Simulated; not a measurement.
Consider the formal exchange of groups at the Si–F bond: `N[Si](N)(N)F` + CH₄ → `C[Si](N)(N)N` + H–F.

Calculated with an electronic-structure code (gas phase, PBE0-D4/def2-TZVP geometries, no zero-point term in ΔE). CCSD(T)/CBS is the MP2 limit (def2-TZVPP, def2-QZVPP) plus CCSD(T) − MP2 in def2-TZVPP, frozen cores. This one scheme is used for every species. Functionals use def2-TZVPP. B3LYP here is the variant with VWN-RPA as its local correlation; programs differ in this. One conformer a species, not always the lowest.

CCSD(T)/CBS gives +163.2 kJ/mol.

Q: Another level gave +179.3 kJ/mol. Which?
A. CCSD/def2-TZVPP
B. B3LYP/def2-TZVPP
C. r2SCAN-D4/def2-TZVPP
D. MP2/def2-TZVPP

A: B. B3LYP 179.3, MP2/def2-TZVPP 161.7, r2SCAN-D4 171.6, CCSD/def2-TZVPP 167.2 kJ/mol.

Largest T1 diagnostic among the species: 0.010.

From BLYP to BHLYP (50 % exact exchange), in def2-TZVPP and without D4, ΔE moves by +6.9 kJ/mol. Leaving LDA and LC-ωPBE aside and taking each functional with its dispersion term where it has one, the values, not all of them listed here, spread over 26.2 kJ/mol, from revPBE-D4 to BHLYP-D4.

CCSD(T)/CBS has its own doubt, a few kJ/mol and more with outer-core shells, so smaller differences from it don't rank the levels.

Wall-clock times of runs on species here (2 to 14 atoms): revPBE-D4/def2-TZVPP single point (4 runs), 0.15 to 3.1 s each; PBE0-D4/def2-TZVP vibrational analysis (4 runs), 1.2 s to 3.6 min each. They ran on 2 to 4 threads of Arm Neoverse N1 or Intel Xeon at 2.8 GHz (where recorded). Some hosts were shared with other jobs. The program was a development build.
